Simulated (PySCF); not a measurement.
An unknown is described by computed data only.

Formula: C7H18AlP.

| Quantity | Value |
| --- | --- |
| Rotational structure | rotational constants A, B, C: 1.690, 0.640, 0.574 GHz [PBE0-D3(BJ)/def2-SVP] |
| NMR, other nuclei | isotropic shieldings of nuclei other than C and H, by class: 465 (1 Al), 350 (1 P) ppm [GIAO KT2/pcSseg-1] |
| 1H NMR | chemical shifts (computed TMS as zero) by class: 3.78 (3 H), 2.37 (1 H), 2.00 (1 H), 1.93 (1 H), 1.88 (1 H), 1.64 (1 H), 1.62 (1 H), 1.23 (3 H), 1.19 (1 H), 1.08 (3 H), 1.00 (1 H), 0.66 (1 H) ppm [GIAO KT2/pcSseg-1] |
| 13C NMR | chemical shifts (computed TMS as zero) by class: 49.4 (1 C), 38.1 (1 C), 34.9 (1 C), 33.1 (1 C), 29.0 (1 C), 15.5 (1 C), 13.4 (1 C) ppm [GIAO KT2/pcSseg-1] |
| Dipole | 6.18 D [KT2/pcSseg-1] |

The electronic properties come from PySCF, for the isolated species, density fitting. Levels stand in brackets. NMR shifts are as computed; neighbouring signals can stand in another order in a measured spectrum. One conformer (not necessarily the lowest) at the PBE0-D3(BJ)/def2-SVP geometry, without solvent, vibrations or thermal averaging. NMR values are class means; diastereotopic atoms form classes of their own.

Question: Give a SMILES that accounts for the data.

Answer: Numbering: `[CH3:1][CH2:2][C@@H:3]1[CH2:4][CH2:5][P@@+:6]([CH3:7])([AlH3-:8])[CH2:9]1`. 7 carbons fall into 7 classes; from least to most shielded: sp3 CH carbon [C3] (49.4 ppm), ring CH2 carbon [C4] (38.1 ppm), ring sp3 carbon bound to phosphorus [C9] (34.9 ppm), chain CH2 carbon [C2] (33.1 ppm), ring sp3 carbon bound to phosphorus [C5] (29.0 ppm), methyl carbon [C1] (15.5 ppm), chain sp3 carbon bound to phosphorus [C7] (13.4 ppm). Hydrogen classes from least to most shielded: 3 H on an aluminium bonded to P and 3 H, Al8 (3.78 ppm), 1 H on an sp3 carbon bound to phosphorus, C9 (2.37 ppm), 1 H on a ring CH2 carbon, C4 (2.00 ppm), 1 H on an sp3 carbon bound to phosphorus, C5 (1.93 ppm), 1 H on a chain CH2 carbon, C2 (1.88 ppm), 1 H on an sp3 carbon bound to phosphorus, C5 (1.64 ppm), 1 H on an sp3 CH carbon, C3 (1.62 ppm), 3 H on an sp3 carbon bound to phosphorus, C7 (1.23 ppm), 1 H on a ring CH2 carbon, C4 (1.19 ppm), 3 H on a methyl carbon, C1 (1.08 ppm), 1 H on a chain CH2 carbon, C2 (1.00 ppm), 1 H on an sp3 carbon bound to phosphorus, C9 (0.66 ppm). The other shieldings belong to: 465 ppm, aluminium bonded to P and 3 H [Al8]; 350 ppm, phosphorus bonded to Al and 3 C [P6]. The optimised geometry has point group C1 and is an asymmetric top. Structure: `CC[C@@H]1CC[P@@+](C)([AlH3-])C1`. Computed isomers that give other values at the same levels: `CC(C)[P@+]1([AlH3-])C[C@H](C)C1` (rotational constant A: 1.342 GHz; this holds for the one conformer computed). The assignments are read from this structure; whether some other isomer fits the data as well wasn't checked. The mirror image fits equally.

Wall time of the runs with 27 atoms in the input: KT2/pcSseg-1 NMR shielding, 86 s; PBE0-D3(BJ)/def2-SVP geometry optimisation (2 runs), 5.6 to 8.9 min each. They ran on one thread of Arm Neoverse V1 or Intel Xeon Platinum 8488C. The times give a sense of scale, and aren't a controlled comparison. The hosts were shared, so the times are rough.
